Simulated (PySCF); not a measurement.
The PySCF input:
```python
from pyscf import gto, scf, dft

mol = gto.Mole()
mol.atom = '''
    C     0.016669   -0.110918    0.826671
    C     0.004089   -0.699050   -0.533825
    C    -0.021629    0.582254   -0.592081
    H     0.937550   -0.073548    1.395990
    H    -0.884396   -0.108661    1.428017
    H    -0.047925    1.548496   -1.028600
'''
mol.basis = '6-311g**'
mol.charge = 0
mol.spin = 1
mol.verbose = 4
mol.build()

mf = dft.UKS(mol)
mf.xc = 'camb3lyp'
mf.kernel()
```

Estimate the dipole moment that PySCF with CAMB3LYP/6-311G** returns for this input.

1.59 D

What number of basis functions does CAMB3LYP/6-311G** give?

72

What <S^2> does CAMB3LYP/6-311G** give?

0.759

These values belong to the state on which the SCF converged, which isn't shown to be the lowest.
